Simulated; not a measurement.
The lawrencium ion Lr48+, 55 electrons, occupied as [Kr] 4d10 4f9.

Calculated with a radial shooting solver on a logarithmic mesh with Libxc functionals: Dirac Kohn-Sham, PBE, spin-unpolarised, spherical densities, finite nucleus; open shells fill j = l - 1/2 first; Fermi nuclear charge, rms radius 5.95 fm (estimated from 0.836 A^(1/3) + 0.57 fm).

Energy parts (hartree):
| part | energy |
|---|---|
| total | -36287.2149 |
| kinetic | 48136.6556 |
| electron-nucleus | -92594.5678 |
| Hartree | 8678.1724 |
| exchange-correlation | -507.4751 |

Orbitals (lengths in bohr, moments of r in powers of bohr; r(90%) holds 90 % of the orbital's charge):
orbital  occ.  eigenvalue (hartree)  r(90%)  <1/r>       <r^4>  small-component weight
1s1/2       2             -5709.193  0.0215  152.6   1.047e-07                1.67e-01
2s1/2       2             -1176.729  0.0752  39.73  0.00001329                4.03e-02
2p1/2       2             -1143.924  0.0643  39.89   7.257e-06                4.07e-02
2p3/2       4             -892.6966  0.0800  26.02  0.00001715                3.25e-02
3s1/2       2             -362.2716   0.182  14.27   0.0004658                1.41e-02
3p1/2       2             -346.8710   0.174  14.22   0.0003838                1.41e-02
3p3/2       4             -286.8007   0.203  10.54   0.0007087                1.18e-02
3d3/2       4             -262.8043   0.180  10.43   0.0004328                1.16e-02
3d5/2       6             -251.5053   0.187  9.786   0.0005103                1.11e-02
4s1/2       2             -147.9243   0.369  6.314    0.008062                5.68e-03
4p1/2       2             -140.6904   0.367  6.227    0.007810                5.60e-03
4p3/2       4             -122.8439   0.415  4.973     0.01278                4.75e-03
4d3/2       4             -111.5843   0.409  4.828     0.01182                4.55e-03
4d5/2       6             -108.3282   0.421  4.605     0.01334                4.36e-03
4f5/2       6             -94.04318   0.395  4.410     0.01001                4.04e-03
4f7/2       3             -93.05644   0.400  4.327     0.01056                3.96e-03

The highest occupied level is 4f7/2 at -2532.2 eV. The density falls to 0.001 e/bohr^3 at r = 0.87 bohr.

Time and hardware: the run behind this took 0.1 s of wall time on one thread (processor not recorded).
